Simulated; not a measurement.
Sg2+, configuration [Rn] 5f12 6d2.5 7s1.5 7p2 (fractional occupations, a model configuration).

Method: scalar-relativistic Kohn-Sham, r2SCAN, spin-polarised, spherical densities, finite nucleus; open shells are filled with parallel spins first (spin-orbit coupling, left out, can overturn this in heavy ions); meta-GGA in the generalised Kohn-Sham scheme; Fermi nuclear charge, rms radius 5.97 fm (estimated from 0.836 A^(1/3) + 0.57 fm); computed with a radial shooting solver on a logarithmic mesh with Libxc functionals.

Energy parts (Ry):
| part | energy |
|---|---|
| total | -80910.8549 |
| kinetic | 102518.0871 |
| electron-nucleus | -211238.5233 |
| Hartree | 29033.7559 |
| exchange-correlation | -1224.1746 |

Orbitals (lengths in bohr, moments of r in powers of bohr; r(90%) holds 90 % of the orbital's charge):
1s up: occ. 1; eigenvalue (Ry) -12194.37; r(90%) 0.0205
1s down: occ. 1; eigenvalue (Ry) -12194.37; r(90%) 0.0205
2s up: occ. 1; eigenvalue (Ry) -2422.822; r(90%) 0.0718
2s down: occ. 1; eigenvalue (Ry) -2422.811; r(90%) 0.0718
2p up: occ. 3; eigenvalue (Ry) -1888.888; r(90%) 0.0734
2p down: occ. 3; eigenvalue (Ry) -1888.877; r(90%) 0.0734
3s up: occ. 1; eigenvalue (Ry) -642.4945; r(90%) 0.174
3s down: occ. 1; eigenvalue (Ry) -642.4467; r(90%) 0.174
3p up: occ. 3; eigenvalue (Ry) -498.3802; r(90%) 0.189
3p down: occ. 3; eigenvalue (Ry) -498.3271; r(90%) 0.189
3d up: occ. 5; eigenvalue (Ry) -400.0410; r(90%) 0.179
3d down: occ. 5; eigenvalue (Ry) -399.9949; r(90%) 0.179
4s up: occ. 1; eigenvalue (Ry) -180.2914; r(90%) 0.361
4s down: occ. 1; eigenvalue (Ry) -180.2621; r(90%) 0.361
4p up: occ. 3; eigenvalue (Ry) -133.4187; r(90%) 0.402
4p down: occ. 3; eigenvalue (Ry) -133.4011; r(90%) 0.402
4d up: occ. 5; eigenvalue (Ry) -95.76873; r(90%) 0.425
4d down: occ. 5; eigenvalue (Ry) -95.74436; r(90%) 0.425
4f up: occ. 7; eigenvalue (Ry) -59.28852; r(90%) 0.421
4f down: occ. 7; eigenvalue (Ry) -59.24218; r(90%) 0.421
5s up: occ. 1; eigenvalue (Ry) -46.24884; r(90%) 0.713
5s down: occ. 1; eigenvalue (Ry) -46.11060; r(90%) 0.713
5p up: occ. 3; eigenvalue (Ry) -31.01496; r(90%) 0.819
5p down: occ. 3; eigenvalue (Ry) -30.84518; r(90%) 0.819
5d up: occ. 5; eigenvalue (Ry) -17.62771; r(90%) 0.949
5d down: occ. 5; eigenvalue (Ry) -17.44421; r(90%) 0.949
6s up: occ. 1; eigenvalue (Ry) -9.51623; r(90%) 1.49
6s down: occ. 1; eigenvalue (Ry) -9.33661; r(90%) 1.49
6p up: occ. 3; eigenvalue (Ry) -5.52882; r(90%) 1.86
6p down: occ. 3; eigenvalue (Ry) -5.32341; r(90%) 1.85
5f up: occ. 7; eigenvalue (Ry) -5.20819; r(90%) 1.26
5f down: occ. 5; eigenvalue (Ry) -5.01530; r(90%) 1.26
6d up: occ. 2.5; eigenvalue (Ry) -2.26585; r(90%) 2.68
7s up: occ. 1; eigenvalue (Ry) -2.14116; r(90%) 3.46
6d down: occ. 0; eigenvalue (Ry) -2.00711; r(90%) 2.65
7s down: occ. 0.5; eigenvalue (Ry) -1.84357; r(90%) 3.51
7p up: occ. 2; eigenvalue (Ry) -1.30947; r(90%) 4.41
7p down: occ. 0; eigenvalue (Ry) -1.04095; r(90%) 4.34

The highest occupied level is 7p up at -17.816 eV. The configuration is held as typed, so some empty levels lie below it. The spin density at the nucleus is 535.9 e/bohr^3 (1s -0.3, 2s -8.4, 3s -32.4, 4s 61.1, 5s -102.9, 6s -24.2, 7s 642.9). Summed over all electrons, <r^2> = 75.32 bohr^2, which gives a Langevin (diamagnetic) susceptibility term of -59.7 x 10^-6 cm^3/mol. The electron density at the nucleus is 2.34e+07 e/bohr^3 (large components only).

Run time: the calculation behind this needed 0.45 s of wall time on one thread (processor not recorded).
